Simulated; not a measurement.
Born–Oppenheimer molecular dynamics of C2H4FNSi (9 atoms, charge 0, multiplicity 1). It goes on from the last frame of an earlier run, with new velocities.

The calculation used UKS r2SCAN/6-31G.

```yaml
ensemble: NVT, Nosé–Hoover chain
time_step: 1 fs
steps_asked: 111
set_temperature: 1500 K
thermostat: time constant 300 fs, chain length 5
seed: 318751
```

Frames 1 fs apart, positions in Å.

Velocities at 40.0 fs (Å/ps):

```
C 7.04 -5.95 0.77
Si -11.32 2.42 0.39
N -2.31 -6.71 -3.09
C 5.42 6.12 0.65
F 5.68 3.08 -1.12
H -2.67 -18.13 26.89
H 31.44 20.14 -16.00
H 15.90 6.05 40.10
H 47.23 -42.28 -14.71
```

```xyz
9
Properties=species:S:1:pos:R:3 time_fs=40.0 energy_less_start_eV=0.549 T=926
C -1.564 -0.502 -0.208
Si 0.189 0.089 0.597
N 2.002 -0.454 0.037
C 1.662 0.716 -0.351
F 2.656 1.604 -0.925
H -1.427 -1.330 -0.988
H -2.207 0.525 -0.325
H -2.087 -0.979 0.641
H 0.059 0.259 2.057
9
Properties=species:S:1:pos:R:3 time_fs=41.0 energy_less_start_eV=0.519 T=960
C -1.557 -0.508 -0.207
Si 0.177 0.092 0.597
N 2.000 -0.461 0.034
C 1.668 0.723 -0.351
F 2.662 1.607 -0.926
H -1.432 -1.339 -0.959
H -2.168 0.533 -0.345
H -2.070 -0.973 0.681
H 0.107 0.218 2.044
9
Properties=species:S:1:pos:R:3 time_fs=42.0 energy_less_start_eV=0.421 T=1064
C -1.550 -0.512 -0.204
Si 0.166 0.094 0.597
N 1.996 -0.468 0.031
C 1.676 0.729 -0.350
F 2.666 1.610 -0.926
H -1.441 -1.333 -0.929
H -2.116 0.514 -0.372
H -2.051 -0.965 0.716
H 0.154 0.180 2.039
9
Properties=species:S:1:pos:R:3 time_fs=43.0 energy_less_start_eV=0.315 T=1174
C -1.543 -0.515 -0.200
Si 0.154 0.096 0.596
N 1.993 -0.474 0.027
C 1.685 0.735 -0.349
F 2.670 1.612 -0.927
H -1.452 -1.317 -0.903
H -2.057 0.471 -0.405
H -2.028 -0.954 0.741
H 0.201 0.145 2.043
9
Properties=species:S:1:pos:R:3 time_fs=44.0 energy_less_start_eV=0.293 T=1196
C -1.536 -0.517 -0.192
Si 0.143 0.098 0.594
N 1.988 -0.480 0.024
C 1.695 0.741 -0.348
F 2.672 1.614 -0.927
H -1.464 -1.301 -0.887
H -1.997 0.414 -0.444
H -2.003 -0.938 0.755
H 0.246 0.114 2.056
9
Properties=species:S:1:pos:R:3 time_fs=45.0 energy_less_start_eV=0.375 T=1116
C -1.528 -0.518 -0.182
Si 0.132 0.099 0.592
N 1.982 -0.484 0.019
C 1.707 0.745 -0.346
F 2.675 1.616 -0.927
H -1.474 -1.291 -0.884
H -1.946 0.359 -0.490
H -1.979 -0.918 0.758
H 0.288 0.085 2.075
9
Properties=species:S:1:pos:R:3 time_fs=46.0 energy_less_start_eV=0.429 T=1061
C -1.518 -0.521 -0.169
Si 0.122 0.101 0.589
N 1.976 -0.487 0.015
C 1.719 0.748 -0.344
F 2.676 1.618 -0.927
H -1.482 -1.291 -0.895
H -1.914 0.326 -0.549
H -1.958 -0.895 0.754
H 0.327 0.058 2.095
9
Properties=species:S:1:pos:R:3 time_fs=47.0 energy_less_start_eV=0.412 T=1067
C -1.507 -0.524 -0.153
Si 0.112 0.102 0.586
N 1.969 -0.490 0.009
C 1.732 0.749 -0.340
F 2.677 1.620 -0.927
H -1.487 -1.299 -0.913
H -1.903 0.319 -0.619
H -1.947 -0.871 0.749
H 0.361 0.034 2.112
9
Properties=species:S:1:pos:R:3 time_fs=48.0 energy_less_start_eV=0.470 T=1005
C -1.494 -0.529 -0.138
Si 0.104 0.104 0.584
N 1.962 -0.490 0.003
C 1.744 0.748 -0.336
F 2.677 1.621 -0.926
H -1.486 -1.310 -0.930
H -1.907 0.326 -0.694
H -1.949 -0.850 0.749
H 0.388 0.013 2.122
9
Properties=species:S:1:pos:R:3 time_fs=49.0 energy_less_start_eV=0.603 T=866
C -1.480 -0.532 -0.124
Si 0.097 0.106 0.581
N 1.954 -0.490 -0.003
C 1.757 0.746 -0.331
F 2.677 1.622 -0.925
H -1.480 -1.322 -0.940
H -1.919 0.333 -0.762
H -1.969 -0.834 0.759
H 0.407 -0.005 2.122
9
Properties=species:S:1:pos:R:3 time_fs=50.0 energy_less_start_eV=0.714 T=746
C -1.466 -0.535 -0.114
Si 0.091 0.108 0.578
N 1.945 -0.489 -0.010
C 1.770 0.742 -0.326
F 2.677 1.624 -0.924
H -1.469 -1.330 -0.936
H -1.930 0.330 -0.814
H -2.005 -0.821 0.776
H 0.419 -0.021 2.113
9
Properties=species:S:1:pos:R:3 time_fs=51.0 energy_less_start_eV=0.757 T=699
C -1.453 -0.538 -0.107
Si 0.087 0.110 0.576
N 1.937 -0.488 -0.017
C 1.781 0.738 -0.319
F 2.676 1.625 -0.923
H -1.453 -1.334 -0.917
H -1.938 0.312 -0.844
H -2.052 -0.808 0.792
H 0.423 -0.033 2.094
```

Of the whole run (111 fs, mean temperature of the second half 982 K): The conserved energy stayed within 3.5 meV per atom of its start (net change 1.8 meV per atom), so the integration is sound. The mean temperature of the second half is 35 % below the set value. A run of 0.11 ps of so small a system gives no equilibrium averages. Limits of this set-up: no polarisation functions.

Time of the run: 23 min on 1 CPU thread of a shared host.
